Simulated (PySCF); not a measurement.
**Rn²⁺: ionisation energy**

Rn²⁺ [Xe] 4f14 5d10 6s2 6p4 (3P) → Rn³⁺ [Xe] 4f14 5d10 6s2 6p3 (4S), as a difference of total energies. Computed with PySCF 2.14 in aug-cc-pV5Z-PP with ECP60MDF (8s8p6d4f3g2h, 139 functions), with a scalar-relativistic core potential. Correlated levels: valence: 5s2 5p6 5d10 frozen. The calculations carry no spin-orbit coupling.

```
           method  ionisation energy (eV)
              UHF                  27.530
    MP2 (valence)                  28.332
SCS-MP2 (valence)                  28.430
   CCSD (valence)                  28.453
CCSD(T) (valence)                  28.483
```

Problem. How much does correlation contribute at CCSD(T) (valence)?

Solution. 28.483 − (27.530) = 0.953 eV, measured against UHF.

Spin-orbit coupling is strong in these open shells (close to jj coupling). The scalar numbers leave it out and a first-order estimate fails, so it can dominate the gap to the real levels.

For comparison: 29.4 ± 1 eV (semi-empirical (NIST evaluation); NIST Atomic Spectra Database, ionization energies).
